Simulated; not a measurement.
Program: an electronic-structure code. Geometries: PBE0-D4/def2-TZVP. ΔE: electronic, gas phase. CBS: MP2 limit from def2 TZ/QZ plus the TZ coupled-cluster correction, frozen cores. Functionals use def2-TZVPP. B3LYP here is the variant with VWN-RPA as its local correlation; programs differ in this. HSE06 is defined as in plane-wave codes.

`[BH2][AlH][CH3]` + `ClC1=CCO1` → `BC1=CCO1` + `[CH3][AlH][Cl]`  (formal exchange of groups at a B–Al bond)

`[BH2][AlH][CH3]`:

Cartesian coordinates in Å:
```
B -0.441 -0.077 -1.979
Al -0.396 -0.584 0.078
C 0.602 0.441 1.418
H -1.263 0.660 -2.454
H 0.348 -0.503 -2.778
H -1.223 -1.857 0.581
H 1.231 1.229 0.999
H -0.096 0.911 2.120
H 1.238 -0.221 2.015
```

`ClC1=CCO1`:

Cartesian coordinates in Å:
```
Cl -0.114 -2.508 -0.954
C -0.020 -0.936 -0.349
C -0.809 0.128 -0.199
C 0.398 0.784 0.408
O 1.146 -0.461 0.179
H -1.827 0.396 -0.410
H 0.365 1.000 1.477
H 0.860 1.598 -0.153
```

`BC1=CCO1`:

Cartesian coordinates in Å:
```
B -0.099 -0.739 1.800
C -0.057 -0.226 0.367
C 0.392 0.878 -0.272
C -0.095 0.267 -1.541
O -0.544 -0.875 -0.773
H -0.581 -1.797 2.065
H 0.369 -0.043 2.650
H 0.885 1.793 0.017
H 0.664 -0.022 -2.273
H -0.933 0.764 -2.039
```

`[CH3][AlH][Cl]`:

Cartesian coordinates in Å:
```
C -0.563 -0.139 -0.738
Al 0.486 0.129 0.869
Cl 2.544 0.541 0.702
H -1.033 -1.128 -0.728
H 0.034 -0.055 -1.648
H -1.377 0.590 -0.794
H -0.090 0.061 2.337
```

| level | ΔE (kJ/mol) | difference from CCSD(T)/CBS |
| --- | --- | --- |
| LDA (SPW92) | -280.1 | 14.8 |
| revPBE-D4 | -276.5 | 18.4 |
| BLYP-D4 | -290.5 | 4.4 |
| r2SCAN-D4 | -293.8 | 1.1 |
| B97M-V | -296.1 | -1.2 |
| PBE0-D4 | -284.3 | 10.6 |
| B3LYP-D4 | -295.1 | -0.2 |
| r2SCAN0-D4 | -296.2 | -1.3 |
| HSE06-D4 | -284.4 | 10.5 |
| BHLYP-D4 | -302.9 | -8.0 |
| CAM-B3LYP-D4 | -296.5 | -1.6 |
| ωB97X-V | -286.5 | 8.4 |
| ωB97M-V | -295.0 | -0.1 |
| B2PLYP | -297.4 | -2.5 |
| revPBE | -276.0 | 18.9 |
| BLYP | -290.3 | 4.6 |
| r2SCAN | -293.8 | 1.1 |
| PBE0 | -284.1 | 10.8 |
| B3LYP | -294.9 | 0.0 |
| r2SCANh | -294.8 | 0.1 |
| HSE06 | -284.3 | 10.6 |
| BHLYP | -302.7 | -7.8 |
| CAM-B3LYP | -296.4 | -1.5 |
| LC-ωPBE | -282.6 | 12.3 |
| RPA@PBE/def2-TZVPP | -281.7 | 13.2 |
| HF/def2-SVP | -315.7 | -20.8 |
| MP2/def2-SVP | -300.0 | -5.1 |
| CCSD/def2-SVP | -294.4 | 0.5 |
| CCSD(T)/def2-SVP | -293.4 | 1.5 |
| HF/def2-TZVPP | -307.0 | -12.1 |
| MP2/def2-TZVPP | -297.4 | -2.5 |
| SCS-MP2/def2-TZVPP | -294.2 | 0.7 |
| CCSD/def2-TZVPP | -291.6 | 3.3 |
| CCSD(T)/def2-TZVPP | -290.2 | 4.7 |
| HF/def2-QZVPP | -307.5 | -12.6 |
| MP2/def2-QZVPP | -300.2 | -5.3 |
| SCS-MP2/def2-QZVPP | -297.6 | -2.7 |
| HF/CBS(def2) | -307.5 | -12.6 |
| MP2/CBS(def2) | -302.0 | -7.1 |
| CCSD/CBS(def2) | -296.2 | -1.3 |
| CCSD(T)/CBS | -294.9 | 0 |

Largest T1 diagnostic among the species: 0.014.

From PBE to PBE0 (25 % exact exchange), in def2-TZVPP and without D4, ΔE moves by −5.8 kJ/mol. Leaving LDA and LC-ωPBE aside and taking each functional with its dispersion term where it has one, the values spread over 26.4 kJ/mol, from BHLYP-D4 to revPBE-D4.

CCSD(T)/CBS has its own doubt, a few kJ/mol and more with outer-core shells, so smaller differences from it don't rank the levels.

Wall-clock times of runs on species here (7 to 10 atoms): revPBE-D4/def2-TZVPP single point (4 runs), 1.7 to 12 s each; PBE0-D4/def2-TZVPP single point (4 runs), 2.3 to 19 s each; CAM-B3LYP-D4/def2-TZVPP single point (4 runs), 2.5 to 22 s each; r2SCAN0-D4/def2-TZVPP single point (4 runs), 3.5 to 23 s each; PBE0-D4/def2-TZVP relaxation (4 runs), 8 s to 2.3 min each; PBE0-D4/def2-TZVP vibrational analysis (4 runs), 58 s to 7.9 min each. They ran on 2 threads of various Arm Neoverse and Intel Xeon processors (where recorded). Some hosts were shared, so the times are rough. The program was a development build.
